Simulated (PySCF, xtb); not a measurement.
Al(F)2(OH)(SH2) (AlF2H3OS), SMILES S.[OH][Al]([F])[F] (of its parts, which are bonded in the computed structure), neutral, multiplicity 1. The values are those of a single conformer.

Harmonic wavenumbers (cm⁻¹) from GFN2-xTB (xtb) at its own minimum, in rising order: 48, 122, 128, 199, 204, 216, 273, 304, 376, 415, 421, 628, 831, 895, 1122, 2413, 2418, 3820.

Q: What does PBE-D3(BJ)/def2-SVP (PySCF) give at its own minimum? (The exact figures need the calculation; the answer reports its results.)

A: 70, 108, 129, 184, 213, 236, 248, 322, 424, 470, 625, 673, 884, 900, 1137, 2530, 2617, 3817. Paired by order, the mean absolute difference is 48 cm⁻¹ and the zero-point energies are 21.2 and 22.3 kcal/mol.
